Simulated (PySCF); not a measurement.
# Correlation energy of At²⁺ (astatine, charge +2)

[Xe] 4f14 5d10 6s2 6p3, high-spin 4S determinant. Calculation: PySCF 2.14, in def2-SVP with the def2 core potential (60 electrons); scalar relativity through the core potential. Frozen: 5s2 5p6 5d10; 5 electrons correlated.

MP2 pair energies summed by pair of shells (mhartree):

| pair | energy | share (%) |
| --- | --- | --- |
| 6s-6p | -22.82 | 66.6 |
| 6p-6p | -8.24 | 24.0 |
| 6s-6s | -3.22 | 9.4 |

Total MP2 correlation energy: -34.28 mhartree.

Same-spin part -9.57 and opposite-spin part -24.71 mhartree; SCS-MP2 scales them by 1/3 and 6/5 to -32.84 mhartree.

| level | correlation energy (mhartree) |
| --- | --- |
| CCSD | -43.11 |
| (T) | -0.29 |
| CCSD(T) | -43.40 |

Diagnostics: T1 = 0.0038, D1 = 0.0058, largest double amplitude 0.048.

Spin-orbit coupling is strong in this species (close to jj coupling), so the high-spin LS determinant is a model state, not a physical level.

Cost of the coupled-cluster step: 0.08 s of wall time on 1 thread of Neoverse-V2 (shared host), for 5 correlated electrons.

Iterations:

```
CC2 = 0
CCSD nocc = (np.int64(4), np.int64(1)), nmo = (17, 17)
frozen orbitals [[0, 1, 2, 3, 4, 5, 6, 7, 8], [0, 1, 2, 3, 4, 5, 6, 7, 8]]
max_cycle = 100
direct = 0
conv_tol = 1e-08
conv_tol_normt = 1e-06
diis_space = 8
diis_start_cycle = 0
Init t2, MP2 energy = -0.0342833878796508
Init E_corr(UCCSD) = -0.0342833878865843
cycle = 1  E_corr(UCCSD) = -0.0411526708039089  dE = -0.00686928292  norm(t1,t2) = 0.0294603
cycle = 2  E_corr(UCCSD) = -0.0426366666065032  dE = -0.0014839958  norm(t1,t2) = 0.00748965
cycle = 3  E_corr(UCCSD) = -0.0431195744867176  dE = -0.00048290788  norm(t1,t2) = 0.00217603
cycle = 4  E_corr(UCCSD) = -0.0431136576330063  dE = 5.91685371e-06  norm(t1,t2) = 0.000213499
cycle = 5  E_corr(UCCSD) = -0.0431144173674028  dE = -7.59734396e-07  norm(t1,t2) = 1.46141e-05
cycle = 6  E_corr(UCCSD) = -0.0431143033212473  dE = 1.14046156e-07  norm(t1,t2) = 1.13918e-06
cycle = 7  E_corr(UCCSD) = -0.0431143255461912  dE = -2.22249439e-08  norm(t1,t2) = 1.73004e-07
cycle = 8  E_corr(UCCSD) = -0.0431143232806127  dE = 2.26557855e-09  norm(t1,t2) = 2.62159e-08
UCCSD converged
E(UCCSD) = -260.4546028448042  E_corr = -0.04311432328061267
UCCSD(T) correction = -0.0002867481760288
```

Spin-orbit coupling is strong in this species, so the high-spin LS determinant is a model state.
